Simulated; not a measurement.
Reaction (redistribution): `SC[SiH2][SeH]` + `N[SiH2][SiH2][SiH3]` → `N[SiH2][SiH2][SeH]` + `[SiH3][SiH2]CS`

Isolated molecules relaxed with PBE0-D4/def2-TZVP; ΔE leaves out vibrations. CCSD(T)/CBS adds triple-zeta CCSD(T) − MP2 to the extrapolated MP2 energy (def2 sets, frozen cores). Functionals use def2-TZVPP. B3LYP here is the variant with VWN-RPA as its local correlation; programs differ in this. For Se outer-core shells are correlated without core-valence functions, which leaves a few kJ/mol of doubt a bond. Scalar relativity is left out up to krypton. One conformer a species, not always the lowest.

Q: Is it downhill or uphill in electronic energy at CCSD(T)/CBS, and by how much? (Best estimate.)

A: The calculation gave: Nearly level: ΔE = +2.3 kJ/mol.

Q: What do these levels give: PBE0-D4, B3LYP-D4, PBE, SCS-MP2/def2-TZVPP, CCSD(T)/def2-TZVPP, HF/def2-QZVPP? (An estimate is asked.)

A: the program gave: PBE0-D4 1.6, B3LYP-D4 0.9, PBE 0.8, SCS-MP2/def2-TZVPP 3.0, CCSD(T)/def2-TZVPP 2.6, HF/def2-QZVPP 2.1 kJ/mol.

Largest T1 diagnostic among the species: 0.012.

Wall times of runs on species here (10 to 13 atoms): PBE0-D4/def2-TZVPP single point (4 runs), 2 to 4.5 s each; PBE0-D4/def2-TZVP vibrational analysis, 3.1 min. They ran on 4 threads of various Arm Neoverse and Intel Xeon processors (where recorded). Some hosts were shared with other jobs. The program was a development build.
